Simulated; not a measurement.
A set of 12 reactions (isomerisation), with CCSD(T)/CBS values in kJ/mol:

```
                                     reaction      ΔE
     `C=N[SiH](N)[SiH3]` → `[SiH3][SiH]1NCN1`    45.0
                      `CB(F)BC=N` → `BN=CBCF`   101.3
                      `CC1CC1=N` → `CC(C)C#N`  -167.2
                `CS/C=C(/N)O` → `CC(O)C(N)=S`   -43.6
            `C1=NCO[SiH2]1` → `O[SiH2]C1=NC1`    87.2
                      `CC1CC1=N` → `C1=NCCC1`  -132.8
        `Oc1ccc2ccccc2c1` → `Oc1cccc2ccccc12`     2.8
             `C[SiH](S)C=O` → `[SiH3]O/C=C\S`    53.9
                   `C=C(C)C#CC` → `CC=C=C=CC`    47.6
        `[BH2][Zn][CH2]C` → `B[CH2][Zn][CH3]`  -131.2
               `COC1(F)C=C1` → `C=C(O)C(=C)F`  -166.2
`[NH2][SnH]1[O][SiH2]1` → `N[SiH]1[O][SnH2]1`   -72.9
```

Calculated with an electronic-structure code (gas phase, PBE0-D4/def2-TZVP geometries, no zero-point term in ΔE). CCSD(T)/CBS adds triple-zeta CCSD(T) − MP2 to the extrapolated MP2 energy (def2 sets, frozen cores). Double bonds are as drawn, so ΔE can hold a change between cis and trans. Functionals use def2-TZVPP. B3LYP here is the variant with VWN-RPA as its local correlation; programs differ in this. def2 core potentials past Kr. For Sn outer-core shells are correlated without core-valence functions, which leaves a few kJ/mol of doubt a bond. Scalar relativity is left out up to krypton. One conformer a species, not always the lowest.

**Question.** Give the mean, mean absolute and largest difference (level minus CCSD(T)/CBS, kJ/mol) for: PBE-D4, PBE0-D4, B2PLYP, PBE, r2SCAN, PBE0, B3LYP, MP2/def2-TZVPP, SCS-MP2/def2-TZVPP, CCSD/def2-TZVPP, HF/def2-QZVPP, MP2/def2-QZVPP, MP2/CBS(def2), CCSD/CBS(def2). (An estimate is asked.)

**Answer.** The program gave:
```csv
level,mean,mean absolute,largest
PBE-D4,2.0,11.6,36.4
PBE0-D4,2.2,10.5,32.6
B2PLYP,-0.8,4.2,-10.7
PBE,2.1,11.7,36.3
r2SCAN,0.0,9.2,24.5
PBE0,2.2,10.7,32.5
B3LYP,-0.3,9.1,-20.3
MP2/def2-TZVPP,-1.0,4.8,12.4
SCS-MP2/def2-TZVPP,-0.7,4.2,-16.0
CCSD/def2-TZVPP,0.3,2.1,-5.9
HF/def2-QZVPP,1.8,8.4,-19.6
MP2/def2-QZVPP,-0.8,4.9,12.6
MP2/CBS(def2),-0.5,5.0,12.7
CCSD/CBS(def2),0.8,1.8,4.6
```

The largest T1 diagnostic in the set is 0.016, for `[NH2][SnH]1[O][SiH2]1` (customary mark 0.02).

CCSD(T)/CBS is a level of theory with its own doubt, and the functionals carry their triple-zeta basis error, so these figures describe this set and don't rank the functionals.

Wall-clock times of runs on species here (9 to 19 atoms): PBE-D4/def2-TZVPP single point (23 runs), 1.6 to 10 s each on 2 to 4 threads, plus one NVIDIA H100 GPU for 5 of the runs; MP2/def2-QZVPP single point (21 runs), 3.8 to 40 s each on 2 to 4 threads, plus one NVIDIA H100 GPU for 5 of the runs; PBE0-D4/def2-TZVP relaxation (23 runs), 11 s to 2.1 min each on 2 to 4 threads, plus one NVIDIA H100 GPU for 5 of the runs; CCSD(T)/def2-TZVPP single point (21 runs), 4.9 s to 18 min each on 2 to 4 threads, plus one NVIDIA H100 GPU for 5 of the runs. They ran on various AMD EPYC, Arm Neoverse and Intel Xeon processors. The hosts and some GPUs were shared, and the program was a development build.
